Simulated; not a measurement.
A set of 12 reactions (ligand exchange), with CCSD(T)/CBS values in kJ/mol:

| reaction | ΔE |
| --- | --- |
| `F/[C]([AlH2])=C\[SiH3]` + `C/N=C/[SeH]` → `C/N=C\[Se][AlH2]` + `F/C=C/[SiH3]` | -121.1 |
| `N=C[SiH2]O` + `CO[SiH2]N` → `CO[SiH2]N[SiH2]O` + `C=N` | -74.0 |
| `N[CH2][ZnH]` + `CNC` → `C[N](C)[ZnH]` + CH₃NH₂ | -47.9 |
| `[SiH3]O[SiH3]` + `[SiH3]C[AsH2]` → `[SiH3]C[AsH][SiH3]` + `O[SiH3]` | 76.9 |
| `O=C(O[SiH3])[SiH2]F` + `C=C(S)S` → `C=C(S)S[SiH2]F` + `O=CO[SiH3]` | -79.6 |
| `F[CH]([AlH2])[SiH3]` + CH₃SH → `C[S][AlH2]` + `FC[SiH3]` | -126.2 |
| `[SiH3]SS[SiH3]` + `[OH][Cd][OH]` → `[OH][Cd][O][SiH3]` + `[SiH3]SS` | -44.5 |
| `[NH2][SnH]([F])[Cl]` + CH₃OH → `C[O][SnH]([NH2])[F]` + HCl | 65.9 |
| `O=C(O[SiH3])[SiH2]F` + `[AlH2][SH]` → `F[SiH2][S][AlH2]` + `O=CO[SiH3]` | -86.3 |
| `B[CH](F)[GeH3]` + `C[Si](O)(O)O` → `BO[Si](C)(O)O` + `F[CH2][GeH3]` | -112.8 |
| `NC(S)[SiH2]Cl` + `CNC(C)C` → `CC(C)N(C)[SiH2]Cl` + `NCS` | -69.0 |
| `B[O][AlH][OH]` + `F[SiH2]N[SiH3]` → `BN([SiH3])[SiH2]F` + `[OH][AlH][OH]` | 22.2 |

Calculated with an electronic-structure code (gas phase, PBE0-D4/def2-TZVP geometries, no zero-point term in ΔE). CCSD(T)/CBS is the MP2 limit (def2-TZVPP, def2-QZVPP) plus CCSD(T) − MP2 in def2-TZVPP, frozen cores. This one scheme is used for every species. Double bonds are as drawn, so ΔE can hold a change between cis and trans. Functionals use def2-TZVPP. B3LYP here is the variant with VWN-RPA as its local correlation; programs differ in this. Elements past krypton have def2 core potentials. For As, Cd, Ge, Se, Sn outer-core shells are correlated without core-valence functions, which leaves a few kJ/mol of doubt a bond. Scalar relativity is left out up to krypton. Each species was taken in one conformer, which may not be the lowest.

**Question.** Give the mean, mean absolute and largest difference (level minus CCSD(T)/CBS, kJ/mol) for: PBE-D4, r2SCAN-D4, B3LYP-D4, r2SCAN, PBE0, B3LYP, SCS-MP2/def2-TZVPP, CCSD/def2-TZVPP, CCSD(T)/def2-TZVPP, HF/def2-QZVPP, MP2/def2-QZVPP, SCS-MP2/def2-QZVPP, MP2/CBS(def2), CCSD/CBS(def2). (Estimate.)

**Answer.** The program gave:
```csv
level,mean,mean absolute,largest
PBE-D4,4.3,7.7,-19.5
r2SCAN-D4,1.8,2.8,7.6
B3LYP-D4,2.2,3.3,7.1
r2SCAN,2.3,3.2,7.8
PBE0,3.8,5.8,11.4
B3LYP,4.9,7.1,12.6
SCS-MP2/def2-TZVPP,-1.4,4.1,-11.8
CCSD/def2-TZVPP,-0.1,3.8,-13.1
CCSD(T)/def2-TZVPP,-0.3,2.5,-8.1
HF/def2-QZVPP,-0.2,13.9,-35.4
MP2/def2-QZVPP,-2.2,2.6,-5.6
SCS-MP2/def2-QZVPP,-1.3,3.5,8.7
MP2/CBS(def2),-2.1,3.3,-6.9
CCSD/CBS(def2),0.2,2.0,-5.0
```

The largest T1 diagnostic in the set is 0.017, for `[OH][Cd][OH]` (customary mark 0.02).

CCSD(T)/CBS is a level of theory with its own doubt, and the functionals carry their triple-zeta basis error, so these figures describe this set and don't rank the functionals.

Wall-clock times of runs on species here (2 to 19 atoms): PBE-D4/def2-TZVPP single point (46 runs), 0.25 to 3.9 s each on 2 to 4 threads, plus one NVIDIA H100 GPU for 3 of the runs; r2SCAN-D4/def2-TZVPP single point (46 runs), 0.6 to 8.5 s each on 2 to 4 threads, plus one NVIDIA H100 GPU for 3 of the runs; CCSD(T)/def2-QZVPP single point (8 runs), 0.95 to 87 s each on 2 to 4 threads, plus one NVIDIA H100 GPU for 2 of the runs; PBE0-D4/def2-TZVP vibrational analysis (33 runs), 1.5 s to 3.5 min each on 2 to 4 threads, plus one NVIDIA H100 GPU for one of the runs. They ran on various AMD EPYC, Arm Neoverse and Intel Xeon processors (where recorded). Some hosts and some GPUs were shared with other jobs. The program was a development build.
